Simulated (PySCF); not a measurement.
**Stretching AcO**

Set-up: Ac ANO-RCC-VDZP, O ANO-RCC-VDZP; spin-free X2C with a Gaussian nucleus (PySCF 2.14). Energies in eV from Ac (6d1 7s2) + O in their ground configurations at the same level. State: doublet, about 0.2 electrons in the 5f shell (Mulliken).

All columns are PBE0. A positive dipole means Ac(−)O(+).

```
R (Å)  E (eV)  μ (D)  Mulliken charge on Ac (basis-dependent)  HOMO (eV)  LUMO (eV)  Mayer bond order  ⟨S²⟩
1.767  -5.972  -3.60                                     0.52      -3.99      -2.12              2.16  0.75
1.845  -6.527  -4.42                                     0.57      -4.12      -2.23              2.13  0.75
1.904  -6.722  -4.99                                     0.61      -4.22      -2.31              2.11  0.75
1.963  -6.773  -5.52                                     0.64      -4.31      -2.39              2.09  0.75
2.022  -6.713  -6.02                                     0.66      -4.40      -2.46              2.07  0.75
2.100  -6.501  -6.62                                     0.69      -4.51      -2.55              2.06  0.75
2.199  -6.089  -7.30                                     0.71      -4.63      -2.66              2.04  0.75
2.316  -5.466  -8.00                                     0.72      -4.75      -2.77              2.02  0.76
```

A fit through these points gives, at Re = 1.958 Å, μ = -5.48 D and dμ/dR = -8.78 D/Å; the reduced mass is 14.94 u.

Problem. How strong is the fundamental in the double-harmonic approximation, I = 42.26·(dμ/dR)²/μred km/mol?

Solution. I = 42.26·(-8.78)²/14.94 = 218 km/mol at PBE0.

Spin–orbit coupling is left out, which matters for elements this heavy, above all for dissociation energies. With d or f electrons several states lie close, and the lowest PBE0 determinant need not be the measured ground state.
